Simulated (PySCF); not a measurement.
Species: Ge8F8 cube `[F][Ge]12[Ge]3([F])[Ge]4([F])[Ge]1([F])[Ge]1([F])[Ge]2([F])[Ge]3([F])[Ge]41[F]`, charge 0, multiplicity 1, gas phase. Level: B3LYP-D3(BJ)/def2-SVP // PBE-D3(BJ)/def2-SVP (PySCF). B3LYP has the VWN-RPA correlation part, as in Gaussian.  1 Ha = 27.2114 eV.

```tsv
state (all at the geometry of the parent)	total energy (Ha)
parent, N electrons	-17412.78703
N − 1 electrons	-17412.46823
N + 1 electrons	-17412.88868
```

The lowest singlet excitation (Tamm–Dancoff, same level and geometry) is 2.02 eV; the HOMO lies at -7.12 eV against the vacuum level. Excitations are Tamm–Dancoff values on a coarser integration grid. The basis has no diffuse functions, so Rydberg states are missing or too high.

**Question.** Work out the vertical ionisation energy, the vertical electron affinity and the fundamental gap. How much is the lowest singlet exciton bound, and how far is −ε(HOMO) from the ionisation energy?

**Answer.** IE = E(N − 1) − E(N) = 0.31880 Ha = 8.67 eV. EA = E(N) − E(N + 1) = 0.10165 Ha = 2.77 eV. Both are measured against an electron at rest far away. Fundamental gap IE − EA = 5.90 eV. The basis has no diffuse functions, which puts the anion too high, so the affinity is too small and the gap too large. Exciton binding = fundamental gap − S1 = 5.90 − 2.02 = 3.88 eV for the lone molecule; screening in a film lowers it. IE − (−ε(HOMO)) = 8.67 − 7.12 = 1.55 eV, which is zero for the exact functional.
